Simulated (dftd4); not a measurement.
H₂S₂, charge -1, doublet, at the geometry of the source list (a state made from the parent by changing its charge; the spin is typed, not shown lowest).

Input for dftd4:
```
$ dftd4 mol.xyz --func b97d --charge -1 --json dftd4.json --noedisp --property

# file mol.xyz
4

S     -0.90190000     0.44390000     0.48700000
S      0.90020000     0.45720000    -0.47780000
H     -1.53060000    -0.45050000    -0.29230000
H      1.53240000    -0.45060000     0.28310000
```

Task: What dispersion energy does D4 for b97d in dftd4 give?

Result: -9.33 kcal/mol

Task: What is the computed partial charges in atom order (D4 for b97d)?

Result: S1 -0.52, S2 -0.52, H3 0.02, H4 0.02
